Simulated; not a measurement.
Values are calculated unless marked as measured or tabulated.
Isoelectronic series with 57 electrons, all held in the configuration [Kr] 4d10 4f11, which need not be the ground one along the series. Level of theory: Dirac Kohn-Sham, PBE, spin-unpolarised, spherical densities, finite nucleus; open shells are shared between the two j in proportion to 2j + 1; Fermi nuclear charge, rms radius of each element as measured or else 0.836 A^(1/3) + 0.57 fm (a radial shooting solver on a logarithmic mesh with Libxc functionals). Total energies (hartree) and mean radii <r> (bohr):

ion    E (hartree)   4f7/2   4f5/2
Au22+  -18844.4335  0.4473  0.4429
Po27+  -21909.0886  0.3922  0.3879
Ac32+  -25269.5285  0.3503  0.3460
Pu37+  -28947.4918  0.3171  0.3129
Es42+  -32973.2513  0.2900  0.2857
Rf47+  -37380.1776  0.2674  0.2631
Mt52+  -42215.8615  0.2483  0.2438
Fl57+  -47540.0988  0.2318  0.2272

Cost: 8 timed runs behind this needed 0.15 to 0.16 s of wall time each (median 0.16 s), on one thread (processor not recorded).
